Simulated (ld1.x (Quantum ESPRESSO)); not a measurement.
## La (Z = 57): TM pseudisation with LDA (PZ), scalar-relativistic reference atom.

ld1.x (Quantum ESPRESSO) 7.5 was run on this input:

```
&input
   title='La', zed=57., rel=1, dft='PZ', iswitch=3,
   config='[Xe] 4f0 5d1 6s2 6p0',
   nld=4, rlderiv=3.40, eminld=-5.0, emaxld=5.0, deld=0.02
 /
 &inputp
   pseudotype=2, tm=.true., lloc=2,
   nlcc=.true.,
   file_pseudopw='La.UPF', file_wfcaegen='ae.wfc', file_wfcncgen='nc.wfc', file_beta='beta', file_chi='chi'
 /
4
5S  1  0   2.00   0.00  2.35  2.35  0.0
5P  2  1   6.00   0.00  3.10  3.10  0.0
4F  4  3   0.00   0.00  1.55  1.55  0.0
5D  3  2   1.00   0.00  3.15  3.15  0.0
 &test
   configts(1)='4f0 5s2 5p6 5d1 6s2 6p0'
 /
```

Command:

```bash
ld1.x < La.in > La.out
```

Output (shortened: banner, matrices, multipoles, cross overlaps and the repeated all-electron block are left out):

```
Program LD1 v.7.5
     --------------------------- All-electron run ----------------------------

     La
     scalar relativistic calculation

     atomic number is 57.00
     dft =PZ   lsd =0 sic =0 latt =0  beta=0.20 tr2=1.0E-14
     Exchange-correlation= PZ
                           (   1   1   0   0   0   0   0)
     mesh =1253 r(mesh) = 100.17801 a.u. xmin = -7.00 dx = 0.01250
     1 Ry =  13.60569312 eV, c = 137.03599908

     n l     nl                  e(Ry)          e(Ha)          e(eV)
     1 0     1S 1( 2.00)     -2845.2943     -1422.6471    -38712.2008
     2 0     2S 1( 2.00)      -453.0236      -226.5118     -6163.7000
     2 1     2P 1( 6.00)      -406.2322      -203.1161     -5527.0703
     3 0     3S 1( 2.00)       -96.8634       -48.4317     -1317.8937
     3 1     3P 1( 6.00)       -81.9204       -40.9602     -1114.5834
     4 0     4S 1( 2.00)       -19.5345        -9.7672      -265.7800
     4 1     4P 1( 6.00)       -14.6706        -7.3353      -199.6037
     3 2     3D 1(10.00)       -60.3934       -30.1967      -821.6941
     5 0     5S 1( 2.00)        -2.8712        -1.4356       -39.0652
     5 1     5P 1( 6.00)        -1.6519        -0.8259       -22.4750
     4 2     4D 1(10.00)        -7.6311        -3.8156      -103.8271
     4 3     4F 1( 0.00)        -0.3367        -0.1684        -4.5814
     5 2     5D 1( 1.00)        -0.2358        -0.1179        -3.2079
     6 0     6S 1( 2.00)        -0.2806        -0.1403        -3.8178
     6 1     6P 1( 0.00)        -0.1039        -0.0520        -1.4142

     final scf error:  8.0E-15 reached in  32 iterations

     Etot =  -16973.747311 Ry,   -8486.873655 Ha, -230939.597059 eV

     Ekin =   17950.603332 Ry,    8975.301666 Ha,  244230.400314 eV
     Encl =  -41090.203339 Ry,  -20545.101669 Ha, -559060.696987 eV
     Eh   =    6559.137258 Ry,    3279.568629 Ha,   89241.608680 eV
     Exc  =    -393.284562 Ry,    -196.642281 Ha,   -5350.909066 eV

     normalization and overlap integrals

     s(1S/1S) =  1.000000  <r> =   0.0251  <r2> =    0.0009  r(max) =   0.0161
     s(2S/2S) =  1.000000  <r> =   0.1075  <r2> =    0.0136  r(max) =   0.0914
     s(2P/2P) =  1.000000  <r> =   0.0943  <r2> =    0.0108  r(max) =   0.0729
     s(3S/3S) =  1.000000  <r> =   0.2856  <r2> =    0.0932  r(max) =   0.2610
     s(3P/3P) =  1.000000  <r> =   0.2835  <r2> =    0.0932  r(max) =   0.2546
     s(4S/4S) =  1.000000  <r> =   0.6546  <r2> =    0.4835  r(max) =   0.6108
     s(4P/4P) =  1.000000  <r> =   0.6936  <r2> =    0.5470  r(max) =   0.6341
     s(3D/3D) =  1.000000  <r> =   0.2601  <r2> =    0.0798  r(max) =   0.2111
     s(5S/5S) =  1.000000  <r> =   1.5538  <r2> =    2.7137  r(max) =   1.4112
     s(5P/5P) =  1.000000  <r> =   1.8041  <r2> =    3.6919  r(max) =   1.5792
     s(4D/4D) =  1.000000  <r> =   0.7681  <r2> =    0.6844  r(max) =   0.6750
     s(4F/4F) =  1.000000  <r> =   1.1766  <r2> =    1.8599  r(max) =   0.7460
     s(5D/5D) =  1.000000  <r> =   2.9968  <r2> =   10.8087  r(max) =   2.2411
     s(6S/6S) =  1.000000  <r> =   4.3731  <r2> =   21.6371  r(max) =   3.7414
     s(6P/6P) =  1.000000  <r> =   5.8884  <r2> =   39.5939  r(max) =   4.9256

     ------------------------ End of All-electron run ------------------------

     --------------------- Generating NC pseudopotential ---------------------

      Generating local pot.: lloc=2, matching radius rcloc =   3.1500

      Computing core charge for nlcc:

       r > 1.14 : true rho core
       r < 1.14 : rho core = a sin(br)/r    a=  14.44  b=   2.37

      Integrated core pseudo-charge :  10.73

      Wfc   5S  rcut= 2.356  Using Troullier-Martins method

      Wfc   5P  rcut= 3.102  Using Troullier-Martins method

      Wfc   4F  rcut= 1.540  Using Troullier-Martins method

     ------------------- End of pseudopotential generation -------------------

     Computing logarithmic derivative in   3.40661

       Warning: n=1, l=0 expected 0 nodes, found 1
       Setting wfc to zero for this iteration
       (This warning will only be printed once per wavefunction)

       Warning: n=2, l=1 expected 0 nodes, found 1
       Setting wfc to zero for this iteration
       (This warning will only be printed once per wavefunction)

     Computing logarithmic derivative in   3.40661
     Computing the partial wave expansion
     R is outside the sphere for l=    0 j= 0.00
     R is outside the sphere for l=    1 j= 0.00
       no projector for channel:   2
     R is outside the sphere for l=    3 j= 0.00

     ---------------------- Testing the pseudopotential ----------------------

     La
     scalar relativistic calculation

     atomic number is 57.00   valence charge is 11.00
     dft =PZ   lsd =0 sic =0 latt =0  beta=0.20 tr2=1.0E-14
     mesh =1253 r(mesh) = 100.17801 xmin = -7.00 dx = 0.01250

     n l     nl             e AE (Ry)        e PS (Ry)    De AE-PS (Ry)
     4 3     4F   1( 0.00)       -0.33673       -0.33672       -0.00001
     1 0     5S   1( 2.00)       -2.87124       -2.87124       -0.00000
     2 1     5P   1( 6.00)       -1.65189       -1.65189       -0.00000
     3 2     5D   1( 1.00)       -0.23578       -0.23578        0.00000
     2 0     6S   1( 2.00)       -0.28060       -0.24069       -0.03991  !
     3 1     6P   1( 0.00)       -0.10394       -0.11115        0.00721  !

     eps = 5.2E-15  iter = 11

     Etot =  -16973.747311 Ry,   -8486.873655 Ha, -230939.597059 eV
     Etotps =   -78.548064 Ry,     -39.274032 Ha,   -1068.700860 eV

     Ekin =      14.644004 Ry,       7.322002 Ha,     199.241819 eV
     Encl =    -115.586024 Ry,     -57.793012 Ha,   -1572.627966 eV
     Ehrt =      48.865978 Ry,      24.432989 Ha,     664.855507 eV
     Ecxc =     -25.666378 Ry,     -12.833189 Ha,    -349.208858 eV
     (Ecc =     -14.933261 Ry,      -7.466630 Ha,    -203.177363 eV)
     Epseu=      -0.805645 Ry,      -0.402823 Ha,     -10.961363 eV

     ---------------------- End of pseudopotential test ----------------------
```

Note: ghost state, extra bound levels that the all-electron valence spectrum of the same l lacks: s at -1366.0 eV. A true bound ghost makes a file unfit for plane-wave use. The potential misses its own reference levels by up to 0.5 eV. ld1.x takes every shell without a wave as core, so the model core holds the 6s electrons as well and exchange and correlation see them twice. This cancels in the reference configuration, but the file is broken for other ones, and its errors say nothing about a proper core correction.

Generation and configuration tests took about 2.1 s on one core of a shared server CPU.
